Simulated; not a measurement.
Gd2+, configuration [Xe] 4f7 5d1.

All-electron calculation, Dirac Kohn-Sham, BLYP, spin-unpolarised, spherical densities, point nucleus; open shells are shared between the two j in proportion to 2j + 1. Program: a radial shooting solver on a logarithmic mesh with Libxc functionals.

Energy parts (eV):
| part | energy |
|---|---|
| total | -306950.76 |
| kinetic | 334788.25 |
| electron-nucleus | -753214.57 |
| Hartree | 118286.89 |
| exchange-correlation | -6811.34 |

Orbitals (lengths in bohr, moments of r in powers of bohr; r(max) is where P^2 peaks; r(90%) holds 90 % of the orbital's charge):
orbital  occ.  eigenvalue (eV)   <1/r>   r(max)      <r^4>  r(90%)  small-component weight
1s1/2       2        -50071.82   71.68  0.01391  1.140e-06  0.0396                5.69e-02
2s1/2       2        -8274.758   17.10  0.07916  0.0001808   0.144                1.26e-02
2p1/2       2        -7857.864   17.08  0.05980  0.0001119   0.128                1.26e-02
2p3/2       4        -7161.717   15.09  0.06563  0.0001469   0.137                1.17e-02
3s1/2       2        -1844.791   6.231   0.2245   0.007028   0.358                3.98e-03
3p1/2       2        -1664.207   6.146   0.2117   0.006391   0.351                3.92e-03
3p3/2       4        -1521.427   5.643   0.2240   0.007837   0.369                3.66e-03
3d3/2       4        -1209.661   5.521   0.1780   0.005674   0.341                3.54e-03
3d5/2       6        -1178.552   5.396   0.1814   0.006044   0.347                3.47e-03
4s1/2       2        -382.3090   2.606   0.5158     0.1732   0.794                1.27e-03
4p1/2       2        -312.0322   2.499   0.5202     0.1972   0.822                1.19e-03
4p3/2       4        -280.2140   2.328   0.5463     0.2416   0.864                1.10e-03
4d3/2       4        -164.4691   2.110   0.5540     0.3455   0.947                9.33e-04
4d5/2       6        -158.7174   2.068   0.5625     0.3690   0.962                9.08e-04
5s1/2       2         -63.2827   1.003    1.195      5.884    1.92                2.72e-04
5p1/2       2         -43.8987  0.8859    1.301      9.779    2.18                2.17e-04
5p3/2       4         -39.5014  0.8253    1.378      12.50    2.32                1.93e-04
4f5/2       3         -22.7195   1.534   0.5640      2.533    1.46                5.38e-04
4f7/2       4         -21.9617   1.516   0.5688      2.724    1.49                5.28e-04
5d3/2     0.4         -15.3647  0.5446    1.873      74.37    3.65                8.50e-05
6s1/2       0         -15.2031  0.3735    3.065      238.3    4.85                4.59e-05
5d5/2     0.6         -15.0134  0.5324    1.914      80.42    3.72                8.14e-05
6p1/2       0         -11.2759  0.3155    3.612      469.2    5.75                3.42e-05
6p3/2       0         -10.6985  0.3015    3.796      558.9    6.01                3.21e-05

The highest occupied level is 5d5/2 at -15.013 eV. The configuration is held as typed, so some empty levels lie below it. The density falls to 0.001 e/bohr^3 at r = 3.72 bohr. Summed over all electrons, <r^2> = 42.82 bohr^2, which gives a Langevin (diamagnetic) susceptibility term of -33.9 x 10^-6 cm^3/mol.

The calculation behind this took 0.25 s of wall time on one thread (processor not recorded).
